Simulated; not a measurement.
Results of a calculation; reference values are marked as such.
All-electron atom: the promethium ion Pm53+ in [He] 2s1 2p4 3s1 (not the ground configuration). Code: a radial shooting solver on a logarithmic mesh with Libxc functionals. Model: scalar-relativistic Kohn-Sham, PBE, spin-polarised, spherical densities, point nucleus; open shells are filled with parallel spins first (spin-orbit coupling, left out, can overturn this in heavy ions).

Local quantities along the radius. ELF = 1/(1 + alpha^2) is the electron localisation function; alpha = (tau - tau_W)/tau_unif compares the Pauli kinetic energy density with that of the uniform gas (summed over spins). tau is taken from the large components.

```
   r/bohr * ELF (the largest magnitude, 1, reaches the edge; | marks zero)
 0.001021 |                                                      *
 0.001133 |                                                      *
 0.001267 |                                                      *
 0.001406 |                                                      *
 0.001572 |                                                      *
 0.001745 |                                                      *
 0.001952 |                                                      *
 0.002165 |                                                      *
 0.002403 |                                                      *
 0.002688 |                                                      *
 0.002982 |                                                      *
 0.003336 |                                                      *
 0.003701 |                                                      *
  0.00414 |                                                      *
 0.004593 |                                                      *
 0.005138 |                                                      *
 0.005701 |                                                      *
 0.006326 |                                                      *
 0.007075 |                                                      *
 0.007851 |                                                      *
 0.008781 |                                                      *
 0.009744 |                                                      *
   0.0109 |                                                      *
  0.01209 |                                                     *
  0.01353 |                                                     *
  0.01501 |                                                     *
  0.01665 |                                                   *
  0.01863 |                                                 *
  0.02067 |                                              *
  0.02312 |                                        *
  0.02565 |                                 *
  0.02869 |                          *
  0.03184 |                    *
  0.03561 |                 *
  0.03951 |                 *
  0.04384 |                   *
  0.04904 |                        *
  0.05441 |                              *
  0.06086 |                                    *
  0.06753 |                                        *
  0.07554 |                                           *
  0.08382 |                                            *
  0.09375 |                                           *
    0.104 |                                        *
   0.1154 |                                *
   0.1291 |                    *
   0.1433 |          *
   0.1602 |     *
   0.1778 |      *
   0.1989 |             *
   0.2207 |                              *
   0.2468 |                                              *
   0.2739 |                                                    *
   0.3039 |                                                     *
   0.3399 |                                                      *
   0.3771 |                                                      *
   0.4218 |                                                      *
   0.4681 |                                                      *
   0.5236 |                                                      *
   0.5809 |                                                      *
   0.6498 |                                                      *
    0.721 |                                                      *
```

On this mesh the ELF has minima near r = 0.040, 0.16 bohr, which separate the shells, and maxima near 0.084 (0.81).

The run behind this took 0.15 s of wall time on one thread of Arm Neoverse N1. The host was shared with other jobs.
